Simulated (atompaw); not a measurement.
Building the PAW (atompaw) potential for boron (B) (PBE, scalar-relativistic).

| Item | Value |
| --- | --- |
| Element | boron (B) |
| Generator | atompaw 4.2.0.5 |
| Type | PAW |
| Functional | PBE |
| Relativity | scalar-relativistic |
| Frozen core | [He] |
| Valence charge | 3 |
| Reference configuration | 2s1 2p0 (charge +2) |
| Partial waves | 2s (bound): rc 2.55 bohr; 2s channel at 2.15 Ry: rc 1.40 bohr; 2p (bound, empty): rc 2.55 bohr; 2p channel at -1.15 Ry: rc 2.55 bohr |
| Local potential | ultrasoft scheme with l = 2 at -0.5 Ry, radius 1.70 bohr |
| Core correction | smooth core density matched at 2.45 bohr |
| Augmentation charge | besselshape compensation charge, radius 2.40 bohr; PAW radius 2.55 bohr; waves and projectors: custom polynom vanderbiltortho |

All-electron outer shells of the reference configuration (PBE, scalar-relativistic, ld1.x):

```json
{"shell": "2s", "level (eV)": "-31.48", "outermost node (bohr)": "0.45", "outermost maximum (bohr)": "1.37"}
{"shell": "2p", "level (eV)": "-25.49", "outermost node (bohr)": "–", "outermost maximum (bohr)": "1.26"}
```

Results:

- Cutoffs needed: 6 Ry and 8 Ry (the cutoffs (Ry, on a coarse ladder) from which the occupation-weighted sum of valence levels, in a spherical-Bessel basis at the reference potential, stays within 10 and 1 mRy of its value at 400 Ry) The cutoffs count occupied waves only; the empty 2p level needs 10 Ry at the loose tolerance.
- Ghost test: no extra level below or beside the all-electron valence levels (s, p, d, f tested) (spherical-Bessel basis up to 400 Ry, 20 bohr box)
- Lowest eigenvalue of the overlap operator: 0.76 (s channel)
- Overlap eigenvalues printed by atompaw (projector basis): 0.471, 0.495, 32.1, 173
- Share of each valence orbital outside the PAW sphere: 2s 10 %, 2p 11 %

Generation and tests took about 0.5 s on one core of a shared server CPU.
